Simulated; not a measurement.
Consider the substitution at a C–S bond: `O=C([SiH3])S` + silanol → `O=C([SiH3])O[SiH3]` + H₂S.

Isolated molecules relaxed with PBE0-D4/def2-TZVP; ΔE leaves out vibrations. CCSD(T)/CBS is the MP2 limit (def2-TZVPP, def2-QZVPP) plus CCSD(T) − MP2 in def2-TZVPP, frozen cores. This one scheme is used for every species. Each species was taken in one conformer, which may not be the lowest.

```tsv
species	CCSD(T)/CBS(def2) energy (Eh)
`O=C([SiH3])S`	-802.46120
`O[SiH3]`	-366.69042
`O=C([SiH3])O[SiH3]`	-770.18754
H₂S	-398.97279
```

Question: Work out ΔE.

Answer: ΔE = (-770.18754) + (-398.97279) − (-802.46120) − (-366.69042) = -0.00871 Eh = -5.5 kcal/mol.

Largest T1 diagnostic among the species: 0.017.

From PBE to PBE0 (25 % exact exchange), in def2-TZVPP and without D4, ΔE moves by −1.7 kcal/mol. In def2-TZVPP, CCSD(T) changes the Hartree–Fock value by +3.2 kcal/mol (the triples alone add +0.7 kcal/mol) and MP2 changes it by +4.6 kcal/mol.

Wall-clock times of runs on species here (3 to 11 atoms): PBE0-D4/def2-TZVPP single point (4 runs), 0.25 to 3.4 s each; CCSD(T)/def2-TZVPP single point (4 runs), 0.3 s to 2.7 min each. They ran on 2 to 4 threads of Arm Neoverse V1 (where recorded). Some hosts were shared, and the program was a development build.
